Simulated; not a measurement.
C2H5AlN, SMILES `C=[CH][Al-][NH2]` (charge -1, multiplicity 3).

Cartesian coordinates (Å):
SMILES: [NH2][Al-][CH]=C
```xyz
9

C     -1.7157    -0.0745     0.2619
C     -0.9354     0.6636    -0.5663
Al     1.0048     0.6505    -0.7611
N      2.0262    -0.4961     0.2849
H     -2.8034     0.0148     0.2845
H     -1.2881    -0.8009     0.9504
H     -1.4767     1.3605    -1.2159
H      2.5235    -1.2399    -0.1872
H      2.6648    -0.0780     0.9488
```
Charge -1, spin multiplicity 3.

**Question.** Give the CASSCF energy and the corrected energy for frozen-core SC-NEVPT2@CASSCF(2e,2o)/aug-cc-pVTZ // PBE0-D3(BJ)/def2-TZVPD.

**Answer.** 
```yaml
CASSCF energy: -375.0367 Ha
corrected_energy: -375.6588 Ha
```
